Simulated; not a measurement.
Someone proposes this structure and relaxes it. Al3Si, start arrangement: zigzag chain, atoms in the order Si-Al-Al-Al.

```xyz
4

Si    -0.5869     0.0000    -3.0637
Al     0.5869     0.0000    -1.0212
Al    -0.5869     0.0000     1.0212
Al     0.5869     0.0000     3.0637
```
Charge 0, spin multiplicity 2.

Problem. Where does a relaxation with PBE-D3(BJ)/def2-TZVP, unrestricted take it?

Solution. After 15 energy evaluations the energy has fallen by 55.8 kcal/mol and the atoms rearrange to a network that is planar, 4 bonds (3 Al with 2 neighbours, 1 Si with 2 neighbours). Against the start: No longer counted as bonds: Al2–Al3 (2.36 → 3.22 Å). Newly counted as bonds: Si1–Al3 (4.08 → 2.37 Å), Al2–Al4 (4.08 → 2.57 Å). The end point (C2v): minimum.

Final geometry:
```xyz
4

Si    -0.6199     0.0000    -1.6984
Al     1.4920     0.0000    -0.6125
Al    -1.5357     0.0000     0.4926
Al     0.6637     0.0000     1.8183
```

Another start of this set ends 0.58 kcal/mol lower at this level (planar, 5 bonds (2 Al with 2 neighbours, 1 Al with 3 neighbours, 1 Si with 3 neighbours); C2v). At the end point <S²> = 0.77. The multiplicity was held at 2; other spin states were not compared, and one may lie lower. Bonds are judged by distance (1.2 times the sum of covalent radii, 1.32 for bridging hydrogen, 1.5 where pieces are held stiffly; atoms across a flat four-ring of two O, N, S or halogen bridges, and doubly bridged s-block atoms, are not joined).
